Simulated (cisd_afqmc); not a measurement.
Input (AFQMC/CISD/cc-pVDZ; cisd_afqmc is a phaseless AFQMC code with CISD trial states that reads the integrals written by the unnamed code):

Unnamed-code input:
```python
import cisd_afqmc

open("ham.yaml", "w").write("""\
crystal:
  periodic: [false, false, false]
  atoms:
    - {symbol: B, position_ang: [0.87479020, 0.06036368, 0.38108941]}
    - {symbol: H, position_ang: [1.23972021, -1.08191800, 0.39001346]}
    - {symbol: H, position_ang: [1.40349180, 0.77241249, -0.43409726]}
    - {symbol: H, position_ang: [0.66431026, 0.55979250, 1.45082305]}
    - {symbol: O, position_ang: [-0.73225123, -0.10506058, -0.23459968]}
    - {symbol: H, position_ang: [-0.69189504, -0.48302958, -1.12297915]}
    - {symbol: H, position_ang: [-1.13156840, 0.77140885, -0.31240973]}
basis:
  gaussian:
    orbitals: cc-pVDZ
magnetization: {spin_polarized: false}
correlation: {method: ccsd, electrons: outside_noble_gas, hamiltonian_folder: ham}
""")
rep = cisd_afqmc.dft("ham.yaml")
e_ccsd = rep["correlation"]["coupled_cluster"]["energy"]["hartree"]
out = cisd_afqmc.run("ham", e_ccsd, trial="CISD", walkers=100, populations=8, threads=8, dt=0.005, steps=40, early=24, settle=10, least=32,
    cut=5e-5, rank_cut=2e-4, target=0.0004, seconds=1500, seed=1, memory=17280, gpu=False)
```

Output:

```
orbitals 51, occupied [7], factors 297 of 474, rank of the doubles 143 of 308
E(HF) = -102.432212
E(CCSD) on the cut factors = -102.773588, shift to the whole factors -0.000017
Energy of the trial state on the determinant = -102.773614
  tau behind 7.2 of longer steps, mean of the populations' last blocks
   2.0  -102.78012
   4.0  -102.78023
   6.0  -102.78139
   8.0  -102.77963
blocks 353 (0 outliers left out), error by blocks joined: 1: 0.00019, 2: 0.00021, 4: 0.00024, 8: 0.00026, 16: 0.00021
E(AFQMC/CISD) = -102.78043 +/- 0.00026
```
